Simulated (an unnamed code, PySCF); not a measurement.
System: BaCl₂ (charge 0, triplet), an excited state at a linear, symmetric geometry; the ground state is a closed-shell singlet. 
Coordinates optimised at B3LYP-D3(BJ)/def2-TZVP (unnamed code):
```
Ba
Cl 1 2.8215
Cl 1 2.8215 2 180.00
```
Charge 0, spin multiplicity 3.

Total electronic energies in hartree. Frozen core in correlated methods unless marked; unrestricted references for open shells; no spin-orbit coupling. Frozen are the shells of the preceding noble gas and the d and f shells that filled before the atom's block. The outer core of K, Ca and their heavier congeners is not correlated, a term that matters for these elements. Elements after Kr use the def2 effective core potentials (scalar-relativistic). The HF/def2-TZVPD run was held to D2h symmetry, with the hole shared equally by the two Cl atoms. The RI-HF/def2-TZVPPD energy is lower by more than the change of basis would explain, so the two are probably different SCF solutions. 

| level | program | energy (Eh) |
|---|---|---|
| HF/def2-TZVPD | PySCF | -944.14582 |
| RI-HF/def2-TZVPPD | unnamed code | -944.16666 |
| PBE-D3(BJ)/def2-TZVPD | unnamed code + dftd3 | (withheld) |
| revPBE-D3(BJ)/def2-TZVPD | unnamed code + dftd3 | -945.82781 |
| revPBE-D4/def2-TZVPD | unnamed code + dftd4 | -945.82768 |
| BP86-D4/def2-TZVPD | PySCF + dftd4 | (withheld) |
| TPSS/def2-TZVPD | PySCF | -945.99739 |
| TPSS-D3(BJ)/def2-TZVPD | PySCF + dftd3 | -946.00014 |
| PBE0-D4/def2-TZVP | unnamed code + dftd4 | -945.62887 |
| PBE0/def2-TZVP | unnamed code | -945.62696 |
| BHLYP-D3(BJ)/def2-TZVPD | unnamed code + dftd3 | -945.85485 |
| BHLYP-D4/def2-TZVPD | unnamed code + dftd4 | -945.85425 |
| r2SCANh-D4/def2-TZVPD | unnamed code + dftd4 | (withheld) |
| MN15/def2-TZVPD | PySCF | -945.70580 |
| HSE06-D4/def2-TZVPD | unnamed code + dftd4 | -945.61523 |
| LC-wPBE-D4/def2-TZVPD | unnamed code + dftd4 | -945.67806 |
| B2GP-PLYP-D4/def2-TZVPD | unnamed code + dftd4 | -945.40190 |
| B2PLYP-D3(BJ)/def2-TZVPD | unnamed code + dftd3 | -945.53399 |
| PBE-QIDH/def2-TZVPD | unnamed code | -945.31080 |
| CCSD/def2-TZVPP | unnamed code | -944.57208 |
| CCSD(T)/def2-SVPD | unnamed code | -944.16927 |
| CCSD(T)/def2-TZVPPD | unnamed code | -944.59760 |

Question: Complete the blanks.

Answer: 
- PBE-D3(BJ)/def2-TZVPD, energy (Eh): -945.59125
- BP86-D4/def2-TZVPD, energy (Eh): -946.10378
- r2SCANh-D4/def2-TZVPD, energy (Eh): -945.87428
